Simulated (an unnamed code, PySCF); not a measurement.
Gas-phase reaction 2 R1 → P1 + P2, each structure at its B3LYP-D3(BJ)/def2-SVP stationary point, reached from a drawn start (curvature not checked).
R1, C6H17NSi (SMILES CC(C)N([SiH3])C(C)C) (charge 0, multiplicity 1):
```xyz
25

C     -1.76847    -1.81156     0.21840
C     -0.33876    -1.31018    -0.01615
C      0.28561    -1.94692    -1.26555
N     -0.26967     0.16225    -0.00441
Si    -1.00094     1.13693    -1.25435
C      0.64946     0.74448     0.98416
C      2.11688     0.65300     0.54110
C      0.27335     2.18401     1.34204
H     -1.79587    -2.91006     0.30303
H     -2.42946    -1.52523    -0.61537
H     -2.18081    -1.37897     1.14250
H      0.26295    -1.64178     0.84766
H     -0.29355    -1.70094    -2.16956
H      0.31005    -3.04520    -1.17663
H      1.31517    -1.58962    -1.41541
H     -1.98941     2.12539    -0.72728
H     -1.71713     0.22214    -2.18375
H     -0.00124     1.92157    -2.04742
H      0.53997     0.14903     1.91042
H      2.27473     1.22879    -0.38548
H      2.40855    -0.38969     0.34417
H      2.79411     1.05134     1.31437
H     -0.76794     2.24723     1.69073
H      0.93097     2.55917     2.14082
H      0.39135     2.86481     0.48207
```
P1: SiH4 (SMILES [SiH4]), charge 0, multiplicity 1.
P2: C12H30N2Si (SMILES CC(C)N([SiH2]N(C(C)C)C(C)C)C(C)C), charge 0, multiplicity 1.

P less R. No zero-point or thermal terms. One arrangement of each flexible species, with no search for the lowest.

Cores are frozen in the correlated methods.

Programs: unnamed code (Gaussian basis) for Hartree–Fock, density functionals and correlated methods; PySCF for the D3/D4 terms. No computed number here is a measurement.

PBE/def2-TZVPP gives 0.29 kcal/mol for the reaction energy.

Task: Where do these levels fall relative to PBE: PBE-D3(BJ)/def2-TZVPP, r2SCAN/def2-TZVPP, B3LYP/def2-TZVPP, wB97M-V/def2-TZVPP, MP2/cc-pV(T+d)Z.

Result: PBE-D3(BJ)/def2-TZVPP -3.59; r2SCAN/def2-TZVPP -1.68; B3LYP/def2-TZVPP 1.64; wB97M-V/def2-TZVPP -4.24; MP2/cc-pV(T+d)Z -4.67 kcal/mol. 1 of 5 lie above PBE; the widest gap is to MP2/cc-pV(T+d)Z.

The unnamed code is a quantum-chemistry and plane-wave program.
